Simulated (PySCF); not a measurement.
A species of formula C3H7FOSi has this rotational fingerprint, computed with PBE0-D3(BJ)/def2-SVP geometry optimisation, gas phase (PySCF 2.14.0):

```
Rotational constants : A = 4664, B = 2221, C = 1735 MHz
Dipole components    : |μa| = 1.28 D, |μb| = 0.80 D, |μc| = 1.33 D
Inertial defect      : -44.67 u·Å²
κ                    : -0.67
```

Task: Which candidate fits, each taken in the one conformer that was computed?
A. `[F:1][C@@H:2]1[CH2:3][C@H:4]1[O:5][SiH3:6]` with C3–C4–O5–Si6 152°
B. `[F:1][C@@H:2]1[CH2:3][C@@H:4]1[O:5][SiH3:6]` with C3–C4–O5–Si6 -116°
C. `[CH3:1]/[C:2]([F:3])=[CH:4]\[O:5][SiH3:6]` with C2–C4–O5–Si6 -155°
D. `[CH3:1][O:2][C@@:3]1([F:4])[CH2:5][SiH2:6]1` with C1–O2–C3–F4 -67°
E. `[F:1][C@@H:2]1[CH2:3][CH2:4][O:5][SiH2:6]1` with F1–C2–C3–C4 -77°, C2–C3–C4–O5 -43°, C3–C4–O5–Si6 27°, C4–O5–Si6–C2 -3°
F. `C[Si@@H]1OC[C@H]1F`

Result: F. It is C[Si@@H]1OC[C@H]1F, an asymmetric top, point group C1. The candidates at the same level (rigid rotor, commonest isotopes):

| SMILES | A (MHz) | B (MHz) | C (MHz) | μa (D) | μb (D) | μc (D) | Δ (u·Å²) | point group | rotor |
| --- | --- | --- | --- | --- | --- | --- | --- | --- | --- |
| F[C@@H]1C[C@@H]1O[SiH3] | 5238 | 2195 | 1723 | 1.37 | 0.47 | 1.12 | -33.35 | C1 | asymmetric top |
| C/C(F)=C\O[SiH3] | 7688 | 1246 | 1105 | 1.24 | 0.49 | 0.26 | -13.62 | C1 | near-prolate asymmetric top |
| C[Si@@H]1OC[C@H]1F | 4664 | 2221 | 1735 | 1.28 | 0.80 | 1.33 | -44.67 | C1 | asymmetric top |
| CO[C@@]1(F)C[SiH2]1 | 5020 | 2120 | 1886 | 0.09 | 1.12 | 1.20 | -71.09 | C1 | asymmetric top |
| F[C@@H]1CCO[SiH2]1 | 3873 | 3060 | 2131 | 0.39 | 0.62 | 1.61 | -58.48 | C1 | asymmetric top |
| F[C@@H]1C[C@H]1O[SiH3] | 6211 | 1548 | 1329 | 0.55 | 0.31 | 0.19 | -27.51 | C1 | near-prolate asymmetric top |

`C/C(F)=C\O[SiH3]` has A 65 % too high; `F[C@@H]1C[C@@H]1O[SiH3]` has A 12 % too high; `CO[C@@]1(F)C[SiH2]1` has C 9 % too high; `F[C@@H]1CCO[SiH2]1` has B 38 % too high; `F[C@@H]1C[C@H]1O[SiH3]` has A 33 % too high. No structure here is proved a minimum.

Cost: 6 timed runs behind this (PBE0-D3(BJ)/def2-SVP geometry optimisation; inputs of 13 atoms) took 30 s to 2.7 min of wall time each (median 79 s), on one thread of various Arm Neoverse processors. The hosts were shared, so the times are rough.
